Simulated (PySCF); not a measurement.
Isomers of C6H15PSi, mass 146.068 u with the commonest isotopes. Method used: PBE0/pcSseg-1 in PySCF (dipole) on a GFN2-xTB geometry, gas phase. One conformer each, none proved a minimum here; rigid rotors.

**Question.** Order these by out-of-plane moment Σ m c² = (Ia + Ib − Ic)/2, largest first.
A. `[CH2:1]=[C:2]([CH3:3])[P:4]([CH3:5])[SiH:6]([CH3:7])[CH3:8]` with C1–C2–P4–C5 17°, C2–P4–Si6–C7 -158°
B. `[SiH3:1][PH:2][CH:3]1[CH2:4][CH2:5][CH2:6][CH2:7][CH2:8]1` with Si1–P2–C3–C4 -167°, P2–C3–C4–C5 -179°, C3–C4–C5–C6 58°, C4–C5–C6–C7 -57°, C5–C6–C7–C8 57°
C. `[CH3:1][CH2:2][P:3]1[CH2:4][CH2:5][SiH2:6][CH2:7][CH2:8]1` with C1–C2–P3–C4 177°, C2–P3–C4–C5 -171°, P3–C4–C5–Si6 64°, C4–C5–Si6–C7 -47°, C5–Si6–C7–C8 47°
D. `[CH3:1][CH2:2][CH2:3][P:4]1[CH2:5][CH:6]([SiH3:7])[CH2:8]1` with C1–C2–C3–P4 -179°, C2–C3–P4–C5 -87°, C3–P4–C5–C6 -85°, P4–C5–C6–Si7 -137°, C5–C6–C8–P4 14°, C3–P4–C8–C6 86°
E. `[CH2:1]=[P@@:2]1([CH3:3])[CH2:4][C@@H:5]([CH3:6])[C@H:7]1[SiH3:8]` with C1–P2–C4–C5 124°, P2–C4–C5–C6 -103°, C4–C5–C7–Si8 -138°, C1–P2–C7–C5 -97°
F. `C(C)(/P=C(\C)[SiH3])(C)C`
G. `[CH2:1]=[C:2]([CH3:3])[P:4]([CH2:5][CH3:6])[CH2:7][SiH3:8]` with C1–C2–P4–C5 -111°, C2–P4–C5–C6 68°, C2–P4–C7–Si8 -178°
H. `[CH3:1][CH:2]([CH3:3])[CH:4]1[CH2:5][P:6]([SiH3:7])[CH2:8]1` with C1–C2–C4–C5 175°, C2–C4–C5–P6 -131°, C4–C5–P6–Si7 105°, C5–P6–C8–C4 -7°, C2–C4–C8–P6 131°

**Answer.** H (101.39 u·Å²), E (92.17 u·Å²), G (68.62 u·Å²), F (60.61 u·Å²), D (54.21 u·Å²), A (43.35 u·Å²), B (33.98 u·Å²), C (31.98 u·Å²).

**Question.** Order these by rotational constant B, largest first.
A. `[CH3:1][CH2:2][CH2:3][P:4]1[CH2:5][CH:6]([SiH3:7])[CH2:8]1` with C1–C2–C3–P4 -179°, C2–C3–P4–C5 -87°, C3–P4–C5–C6 -85°, P4–C5–C6–Si7 -137°, C5–C6–C8–P4 14°, C3–P4–C8–C6 86°
B. `[CH2:1]=[C:2]([CH3:3])[P:4]([CH3:5])[SiH:6]([CH3:7])[CH3:8]` with C1–C2–P4–C5 17°, C2–P4–Si6–C7 -158°
C. `[CH2:1]=[P@@:2]1([CH3:3])[CH2:4][C@@H:5]([CH3:6])[C@H:7]1[SiH3:8]` with C1–P2–C4–C5 124°, P2–C4–C5–C6 -103°, C4–C5–C7–Si8 -138°, C1–P2–C7–C5 -97°
D. `C/C([SiH3])=P\C(C)(C)C`
E. `[CH3:1][CH:2]([CH3:3])[CH:4]1[CH2:5][P:6]([SiH3:7])[CH2:8]1` with C1–C2–C4–C5 175°, C2–C4–C5–P6 -131°, C4–C5–P6–Si7 105°, C5–P6–C8–C4 -7°, C2–C4–C8–P6 131°
F. `[CH2:1]=[C:2]([CH3:3])[P:4]([CH2:5][CH3:6])[CH2:7][SiH3:8]` with C1–C2–P4–C5 -111°, C2–P4–C5–C6 68°, C2–P4–C7–Si8 -178°

**Answer.** C (1160 MHz), B (1051 MHz), F (872.8 MHz), D (770.8 MHz), E (754.3 MHz), A (593.3 MHz).

**Question.** Order these by rotational constant C, smallest first.
A. `[CH3:1][CH:2]([CH3:3])[CH:4]1[CH2:5][P:6]([SiH3:7])[CH2:8]1` with C1–C2–C4–C5 175°, C2–C4–C5–P6 -131°, C4–C5–P6–Si7 105°, C5–P6–C8–C4 -7°, C2–C4–C8–P6 131°
B. `[CH2:1]=[P@@:2]1([CH3:3])[CH2:4][C@@H:5]([CH3:6])[C@H:7]1[SiH3:8]` with C1–P2–C4–C5 124°, P2–C4–C5–C6 -103°, C4–C5–C7–Si8 -138°, C1–P2–C7–C5 -97°
C. `[CH3:1][CH2:2][CH2:3][P:4]1[CH2:5][CH:6]([SiH3:7])[CH2:8]1` with C1–C2–C3–P4 -179°, C2–C3–P4–C5 -87°, C3–P4–C5–C6 -85°, P4–C5–C6–Si7 -137°, C5–C6–C8–P4 14°, C3–P4–C8–C6 86°
D. `[SiH3:1][PH:2][CH:3]1[CH2:4][CH2:5][CH2:6][CH2:7][CH2:8]1` with Si1–P2–C3–C4 -167°, P2–C3–C4–C5 -179°, C3–C4–C5–C6 58°, C4–C5–C6–C7 -57°, C5–C6–C7–C8 57°
E. `C/C([SiH3])=P\C(C)(C)C`
F. `[CH2:1]=[C:2]([CH3:3])[P:4]([CH2:5][CH3:6])[CH2:7][SiH3:8]` with C1–C2–P4–C5 -111°, C2–P4–C5–C6 68°, C2–P4–C7–Si8 -178°

**Answer.** C (565.3 MHz), D (646.7 MHz), E (693.4 MHz), F (712.2 MHz), A (747.8 MHz), B (936.8 MHz).

```tsv
SMILES	point group	Ia (u·Å²)	Ib (u·Å²)	Ic (u·Å²)	κ	μa (D)	μb (D)	μc (D)
C=C(C)P(CC)C[SiH3]	C1	267.82	579.05	709.63	-0.73	0.65	0.42	1.45
C=[P@@]1(C)C[C@@H](C)[C@H]1[SiH3]	C1	288.36	435.49	539.50	-0.45	0.85	0.42	2.60
CC(C)C1CP([SiH3])C1	Cs	208.66	669.96	675.84	-0.99	1.47	0.64	0.01
C/C([SiH3])=P\C(C)(C)C	–	194.43	655.62	728.83	-0.92	0.93	1.62	0.07
[SiH3]PC1CCCCC1	C1	174.61	674.88	781.53	-0.91	1.13	0.37	0.96
C=C(C)P(C)[SiH](C)C	C1	269.62	480.78	663.71	-0.48	0.50	0.01	0.70
CCCP1CC([SiH3])C1	C1	150.64	851.78	894.00	-0.98	0.50	1.08	0.67
CCP1CC[SiH2]CC1	C1	179.38	580.68	696.09	-0.86	0.39	0.04	0.96
```

Time and hardware: 8 timed runs behind this (PBE0/pcSseg-1 NMR shielding; inputs of 23 atoms) needed 39 s to 3.1 min of wall time each (median 51 s), on one thread of Arm Neoverse V1 or Arm Neoverse V2 (where recorded). Some hosts were shared with other jobs.
